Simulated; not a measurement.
`[F][GeH]([F])[SeH]`. Charge 0, multiplicity 1.

Cartesian coordinates in Å:
```
F 1.657 0.864 -0.897
Ge 0.451 0.201 0.138
F 1.181 -1.209 0.810
Se -1.315 -0.359 -1.257
H 0.185 1.162 1.297
H -2.160 -0.659 -0.092
```

Q: What are the harmonic wavenumbers in cm⁻¹ at PBE0-D4/def2-TZVP (finite differences of forces, unscaled)? (Estimate.)

A: Computed: 88, 141, 185, 246, 316, 648, 701, 712, 734, 736, 2197, 2439.

Q: Is this a minimum?

A: Yes, all 12 modes are real.

Q: Give the ideal-gas thermochemistry at 298.15 K and 1 bar (rigid rotor, harmonic oscillator; point group C1, symmetry number 1).

A: Zero-point energy 54.7 kJ/mol; H(298) − E = 73.7 kJ/mol; entropy 346.5 J/(mol·K), of which translation 174.4, rotation 116.1, vibration 56.0; G(298) − E = -29.6 kJ/mol. Modes under 100 cm⁻¹ are hindered rotations or soft bends, so the harmonic entropy is rough.

Wall times of runs on this molecule (6 atoms): PBE0-D4/def2-TZVP relaxation, 28 s; PBE0-D4/def2-TZVP vibrational analysis, 62 s. They ran on 4 threads of Arm Neoverse V2. The hosts were shared with other jobs. The program was a development build.
